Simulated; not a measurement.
Results of a calculation; reference values are marked as such.
Ionisation of the plutonium ion Pu2+, [Rn] 5f6, to [Rn] 5f5 as the strength of local exchange is varied. Code: a radial shooting solver on a logarithmic mesh with Libxc functionals. Model: Dirac Kohn-Sham, Slater X-alpha exchange (alpha = 2/3 is LDA exchange), no correlation, spin-unpolarised, spherical densities, point nucleus; open shells fill j = l - 1/2 first.

alpha  E(Pu2+) (hartree)  exchange (hartree)  IE (eV)  -e of the level emptied (eV)  <r> of it (bohr)
0.569        -29597.4792           -402.9608   18.466                12.396 (5f5/2)             1.437
0.573        -29600.3121           -405.8343   18.542                12.460 (5f5/2)             1.435
0.643        -29649.9340           -456.2105   19.915                13.635 (5f5/2)             1.400
0.667        -29666.9671           -473.5220   20.400                14.055 (5f5/2)             1.389
0.887        -29823.5785           -633.1480   25.174                18.289 (5f5/2)             1.303
0.925        -29850.7160           -660.8907   26.056                19.086 (5f5/2)             1.290
0.956        -29872.8732           -683.5601   26.786                19.749 (5f5/2)             1.280
1.045        -29936.5795           -748.8289   28.942                21.716 (5f5/2)             1.253

NIST Atomic Spectra Database: 21.1 +/- 0.4 eV (semi-empirical). The Delta-SCF value meets it near alpha = 0.70. Spin polarisation and multiplet splitting are left out, so open shells lie too high by an amount that depends on their filling.

Beside tabulated values, note that spin-unpolarised runs miss the spin-polarisation part of the exchange energy of open shells.

Time and hardware: 16 timed runs behind this took 0.26 to 0.31 s of wall time each (median 0.28 s), on one thread (processor not recorded).
